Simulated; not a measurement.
The numbers below are computed, except where a source is named.
All-electron atom: Db2.75+ in [Rn] 5f14 7s(up 0.5, down 0.5) 6d(up 0.75, down 0.5) (fractional occupations, a model configuration). Code: a radial shooting solver on a logarithmic mesh with Libxc functionals. Model: scalar-relativistic Kohn-Sham, r2SCAN, spin-polarised, spherical densities, finite nucleus; meta-GGA in the generalised Kohn-Sham scheme; Fermi nuclear charge, rms radius 5.96 fm (estimated from 0.836 A^(1/3) + 0.57 fm).

Radial electron density D(r) = 4 pi r^2 rho(r):

```
   r/bohr * D(r) (the largest magnitude, 214, reaches the edge; | marks zero)
 0.001212 |             *
 0.001423 |                *
 0.001656 |                   *
 0.001928 |                      *
 0.002263 |                         *
 0.002634 |                            *
 0.003066 |                               *
 0.003599 |                                  *
 0.004189 |                                     *
 0.004877 |                                       *
 0.005723 |                                        *
 0.006663 |                                        *
 0.007819 |                                       *
 0.009102 |                                      *
   0.0106 |                                    *
  0.01244 |                                  *
  0.01448 |                                  *
  0.01685 |                                    *
  0.01978 |                                       *
  0.02302 |                                            *
   0.0268 |                                                  *
  0.03145 |                                                      *
  0.03662 |                                                      *
  0.04297 |                                                   *
  0.05003 |                                              *
  0.05824 |                                           *
  0.06834 |                                            *
  0.07956 |                                                *
  0.09262 |                                                     *
   0.1087 |                                                    *
   0.1265 |                                              *
   0.1485 |                                      *
   0.1729 |                                   *
   0.2012 |                                      *
   0.2362 |                                         *
   0.2749 |                                     *
   0.3201 |                            *
   0.3756 |                  *
   0.4373 |               *
    0.509 |               *
   0.5974 |               *
   0.6954 |            *
   0.8161 |         *
   0.9501 |       *
    1.106 |     *
    1.298 |   *
    1.511 |  *
    1.759 | *
    2.064 |*
    2.403 *
    2.798 *
    3.283 *
    3.822 *
    4.485 *
    5.221 *
    6.079 *
    7.133 *
```

D(r) has 5 maxima, at r = 0.00635, 0.0346, 0.0995, 0.236, 0.547 bohr, and minima at 0.0138, 0.0611, 0.170, 0.462 bohr, inside which lie 1.80, 10.60, 30.19, 62.87 electrons.

Run time: the run behind this took 0.47 s (wall time) on one thread (processor not recorded).
